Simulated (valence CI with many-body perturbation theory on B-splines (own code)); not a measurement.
No⁸¹⁺: one-electron terms

Calculated by relativistic CI+MBPT: three valence electrons over a frozen Dirac-Fock core [Ar], radial functions for each j: 7 s, 7 p, 8 d, 6 f, 4 g, 1 h, with the one-electron correlation potential Σ1 (screened to all orders), the two-electron term Σ2, the three-electron term Σ3, Breit, model QED; selected single and double excitations, second order for the rest, scaled by the run's own slope (own B-spline code, finite nucleus).

No measured spectrum was set against this ion. As an estimate, large intervals hold to a few tenths of a per cent, small ones and those within an open d or f shell to about a per cent. Excitations out of the core, of the other parity, are not computed and may begin above about 359 eV (a cautious bound); beyond it only levels of the ground parity were kept, without lifetimes. Only levels of the ground parity were solved; by the run's estimate the other parity begins above the list, which can be wrong where configurations are misplaced.

These are the spectroscopic orbitals of the CI (the correlating ones are not listed), shaped by the core and the other valence electrons. h is the expectation value of the core's Dirac-Fock operator, without the valence repulsion; Σ1 is computed up to l = 3 at one energy for each symmetry, that of its lowest orbital but kept below the first core excitation, so for empty shells it is not the orbital's own correlation shift; Breit and QED include the response of the core.

```
Orbital  h (hartree)  Σ1 (cm⁻¹)  Breit (cm⁻¹)  QED (cm⁻¹)  ⟨r⟩ (bohr)
  4s1/2      -274.74     -10302         63836       50326      0.2319
  5s1/2      -168.25      -3873         29941       24441      0.3791
  6s1/2      -113.49      -1930         16149       13589      0.5631
  4p1/2      -269.35     -12523        101579        9445      0.2251
  5p1/2      -165.59      -4570         48690        4639      0.3738
  6p1/2      -111.99      -2275         26115        2595      0.5593
  4p3/2      -244.52     -10266         46511       10603      0.2499
  5p3/2      -153.42      -4036         23139        5352      0.4047
  6p3/2      -105.15      -2061         15209        3049      0.5967
  3d3/2      -435.49     -24434        109391       -5085      0.1098
  4d3/2      -237.76     -12695         43013       -1152      0.2322
  5d3/2      -150.15      -4980         21255        -445      0.3899
  3d5/2      -422.73     -18372         59403        1102      0.1149
  4d5/2      -232.68     -11087         23506        1110      0.2384
  5d5/2      -147.58      -4228         11576         671      0.3976
  4f5/2         -227     -31119          8816       -1695      0.2080
  5f5/2      -144.95     -11736          3869        -794      0.3693
  4f7/2      -225.01     -20871          2330        -473      0.2110
  5f7/2      -143.89      -8015          1284        -174      0.3729
  5g7/2      -142.38                      892        -293      0.3295
  5g9/2      -141.84                     70.2        30.0      0.3316
```

Among the shells of the start configuration 3d3, Σ1 is largest in size for 3d3/2, where it is 0.026 % of h.

Lowest root of each symmetry, sizes in configuration state functions:

```tsv
J	Parity	Roots	Reference	Variational	Second order	Change by selected CI (cm⁻¹)	Change by second order (cm⁻¹)
1/2	even	2	54	2141	226	-7812	0
3/2	even	5	90	3932	2384	-8324	0
5/2	even	5	102	4751	352	-6016	0
7/2	even	3	89	4590	443	-6875	0
9/2	even	3	68	3897	381	-6435	0
11/2	even	1	37	2629	523	-6194	-1
```

Timing: the run behind this took 13 s on one thread of Intel Xeon at 2.3 GHz. The host was shared, so the time is rough.
